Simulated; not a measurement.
A set of 12 reactions (group exchange), with CCSD(T)/CBS values in kJ/mol:

```json
{"reaction": "`C[S][Au]` + `[SH][Au]` → `[Au][Au]` + `CSS`", "ΔE": "11.4"}
{"reaction": "`N#CN` + `C[SiH](F)Cl` → `C[Si](F)(Cl)C#N` + NH₃", "ΔE": "-86.4"}
{"reaction": "`[CH3][In]([F])[O][SiH3]` + `CCCF` → `FCC[SiH3]` + `C[O][In]([CH3])[F]`", "ΔE": "173.5"}
{"reaction": "`[Cl][GeH]([Cl])[SeH]` + `[SiH3][SeH]` → `[SeH][SiH2][SeH]` + `[Cl][GeH2][Cl]`", "ΔE": "-7.4"}
{"reaction": "`BN[SiH2]C=C` + `CCN` → `BCCN` + `C=C[SiH2]N`", "ΔE": "144.7"}
{"reaction": "`CC(C)Br` + `S[CH2][GeH3]` → `[CH3][GeH2][CH2]S` + `CCBr`", "ΔE": "-22.2"}
{"reaction": "`CC[Si](N)(O)Cl` + `C=COC` → `C=COCC` + `C[Si](N)(O)Cl`", "ΔE": "-22.9"}
{"reaction": "`C[SiH](O)CS` + `C=C(F)S` → `C[SiH](O)S` + `C=C(F)CS`", "ΔE": "-95.4"}
{"reaction": "`[SiH3]CC([SiH3])Cl` + `[AlH2][SH]` → `[SiH3][CH](Cl)[AlH][SH]` + `C[SiH3]`", "ΔE": "-63.9"}
{"reaction": "`O[AsH][GeH3]` + `OC(F)CF` → `FC[CH](F)[GeH3]` + `O[AsH]O`", "ΔE": "8.7"}
{"reaction": "`CB(F)C(N)F` + `BCl` → `CB(F)BCl` + `NCF`", "ΔE": "11.7"}
{"reaction": "`F[CH](F)[SnH2][SH]` + `FCCl` → `[SH][SnH2][Cl]` + `FCC(F)F`", "ΔE": "-180.7"}
```

Gas-phase electronic energies from the program, PBE0-D4/def2-TZVP geometries. CCSD(T)/CBS is the MP2 limit (def2-TZVPP, def2-QZVPP) plus CCSD(T) − MP2 in def2-TZVPP, frozen cores. This one scheme is used for every species. DFT in def2-TZVPP. B3LYP here is the variant with VWN-RPA as its local correlation; programs differ in this. def2 core potentials past Kr. For As, Au, Br, Ge, In, Se, Sn outer-core shells are correlated without core-valence functions, which leaves a few kJ/mol of doubt a bond. Scalar relativity is left out up to krypton. Each species was taken in one conformer, which may not be the lowest. Close contacts that the SMILES don't draw, and that count in the energies: Al···Cl 2.52 Å in `[SiH3][CH](Cl)[AlH][SH]`.

Q: Give the mean, mean absolute and largest difference (level minus CCSD(T)/CBS, kJ/mol) for: PBE-D4, r2SCAN-D4, PBE0-D4, B2PLYP, PBE, r2SCAN, PBE0, B3LYP, HF/def2-TZVPP, MP2/def2-TZVPP, SCS-MP2/def2-TZVPP, HF/def2-QZVPP, MP2/def2-QZVPP, MP2/CBS(def2). (Estimate.)

A: Computed: 
```json
{"level": "PBE-D4", "mean": "2.2", "mean absolute": "8.0", "largest": "-23.8"}
{"level": "r2SCAN-D4", "mean": "1.4", "mean absolute": "4.6", "largest": "16.0"}
{"level": "PBE0-D4", "mean": "1.1", "mean absolute": "6.4", "largest": "21.1"}
{"level": "B2PLYP", "mean": "0.4", "mean absolute": "3.5", "largest": "11.5"}
{"level": "PBE", "mean": "1.7", "mean absolute": "8.2", "largest": "25.9"}
{"level": "r2SCAN", "mean": "1.3", "mean absolute": "4.7", "largest": "17.2"}
{"level": "PBE0", "mean": "0.7", "mean absolute": "6.6", "largest": "24.4"}
{"level": "B3LYP", "mean": "0.5", "mean absolute": "6.1", "largest": "21.1"}
{"level": "HF/def2-TZVPP", "mean": "-1.4", "mean absolute": "11.5", "largest": "-29.5"}
{"level": "MP2/def2-TZVPP", "mean": "-0.2", "mean absolute": "2.8", "largest": "-9.5"}
{"level": "SCS-MP2/def2-TZVPP", "mean": "-0.2", "mean absolute": "3.3", "largest": "-14.2"}
{"level": "HF/def2-QZVPP", "mean": "-1.6", "mean absolute": "11.3", "largest": "-30.2"}
{"level": "MP2/def2-QZVPP", "mean": "-1.0", "mean absolute": "3.1", "largest": "-9.7"}
{"level": "MP2/CBS(def2)", "mean": "-1.4", "mean absolute": "3.1", "largest": "-10.4"}
```

The largest T1 diagnostic in the set is 0.025, for `[SH][Au]` (customary mark 0.02).

CCSD(T)/CBS is a level of theory with its own doubt, and the functionals carry their triple-zeta basis error, so these figures describe this set and don't rank the functionals.

Wall-clock times of runs on species here (2 to 14 atoms): PBE-D4/def2-TZVPP single point (48 runs), 0.6 to 9.1 s each on 2 to 4 threads, plus one NVIDIA H100 GPU for one of the runs; PBE0-D4/def2-TZVPP single point (48 runs), 0.46 to 9.5 s each on 2 to 4 threads, plus one NVIDIA H100 GPU for one of the runs; CCSD(T)/def2-QZVPP single point (7 runs), 4.1 to 59 s each on 2 to 4 threads, plus one NVIDIA H100 GPU for 2 of the runs; PBE0-D4/def2-TZVP relaxation (47 runs), 2.4 s to 5.4 min each on 2 to 4 threads, plus one NVIDIA H100 GPU for 4 of the runs; CCSD(T)/def2-TZVPP single point (48 runs), 1.1 s to 9.1 min each on 2 to 4 threads, plus one NVIDIA H100 GPU for 4 of the runs; PBE0-D4/def2-TZVP vibrational analysis (42 runs), 3.1 s to 5.3 min each on 2 to 4 threads, plus one NVIDIA H100 GPU for 3 of the runs. They ran on various AMD EPYC, Arm Neoverse and Intel Xeon processors (where recorded). Some hosts and some GPUs were shared, so the times are rough. The program was a development build.
